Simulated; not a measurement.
The same hydrogenolysis along the group B, Al, Ga, In.

Computed with an electronic-structure code on PBE0-D4/def2-TZVP structures; ΔE is electronic, products minus reactants. CBS: MP2 limit from def2 TZ/QZ plus the TZ coupled-cluster correction, frozen cores. This one scheme is used for every species. DFT in def2-TZVPP. Elements past krypton have def2 core potentials. For Ga, In outer-core shells are correlated without core-valence functions, which leaves a few kJ/mol of doubt a bond. Scalar relativity is left out up to krypton. Each species was taken in one conformer, which may not be the lowest.

```json
{"reaction": "`C=CB(F)F` + H₂ → `FBF` + `C=C`", "r2SCAN-D4 (kJ/mol)": "9"}
{"reaction": "`C=[CH][Al]([F])[F]` + H₂ → `[F][AlH][F]` + `C=C`", "r2SCAN-D4 (kJ/mol)": "-4"}
{"reaction": "`C=[CH][Ga]([F])[F]` + H₂ → `[F][GaH][F]` + `C=C`", "r2SCAN-D4 (kJ/mol)": "-16"}
{"reaction": "`C=[CH][In]([F])[F]` + H₂ → `[F][InH][F]` + `C=C`", "r2SCAN-D4 (kJ/mol)": "-32"}
```

**Question.** Give the CCSD(T)/CBS values in the same order. (Estimate.)

**Answer.** Computed: 1, -9, -13, -27 kJ/mol.

Largest T1 diagnostic: 0.017, for `[F][InH][F]`.

Wall-clock times of runs on species here (2 to 8 atoms): PBE0-D4/def2-TZVPP single point (10 runs), 0.05 to 3 s each; PBE0-D4/def2-TZVP vibrational analysis (10 runs), 0.15 s to 2.3 min each. They ran on 2 to 4 threads of various AMD EPYC, Arm Neoverse and Intel Xeon processors (where recorded). Some hosts were shared, and the program was a development build.
